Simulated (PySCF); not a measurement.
Predicted microwave data (PBE0/pcSseg-1 in PySCF (dipole) on a GFN2-xTB geometry, gas phase) for one isomer of C6H8FNS:

- Rotational constants: A = 1994, B = 1284, C = 794.8 MHz
- Dipole components: |μa| = 0.31 D, |μb| = 2.00 D, |μc| = 0.71 D
- Inertial defect: -11.22 u·Å²
- κ: -0.18

**Question.** Which structure is it? (One computed conformer of each.)
A. `[CH3:1][NH:2][c:3]1[c:4]([F:5])[cH:6][s:7][c:8]1[CH3:9]` with C1–N2–C3–C4 32°
B. `[N:1]#[C:2][C@:3]1([F:4])[CH2:5][CH2:6][CH2:7][CH2:8][S:9]1` with C2–C3–C5–C6 179°, C3–C5–C6–C7 62°, C5–C6–C7–C8 -63°, C6–C7–C8–S9 65°
C. `[CH3:1][S:2]/[C:3](=[CH:4]/[F:5])[C@@H:6]([CH3:7])[C:8]#[N:9]` with C1–S2–C3–C4 -3°, S2–C3–C6–C7 115°

**Answer.** A. It is CNc1c(F)csc1C, an asymmetric top, point group C1. The candidates at the same level (rigid rotor, commonest isotopes):

```
                SMILES  A (MHz)  B (MHz)  C (MHz)  μa (D)  μb (D)  μc (D)  Δ (u·Å²)  point group           rotor
CS/C(=C/F)[C@@H](C)C#N     2013    917.0    820.3    4.43    0.16    2.53   -186.12           C1  asymmetric top
     N#C[C@]1(F)CCCCS1     2338     1171    987.3    4.87    1.40    0.40   -135.77           C1  asymmetric top
         CNc1c(F)csc1C     1994     1284    794.8    0.31    2.00    0.71    -11.22           C1  asymmetric top
```

`N#C[C@]1(F)CCCCS1` has C 24 % too high; `CS/C(=C/F)[C@@H](C)C#N` has B 29 % too low. No structure here is proved a minimum.

Timing: 3 timed runs behind this (PBE0/pcSseg-1 NMR shielding; inputs of 17 atoms) took 24 to 44 s of wall time each, on one thread of Arm Neoverse V1 (where recorded). Some hosts were shared with other jobs, which can slow a run.
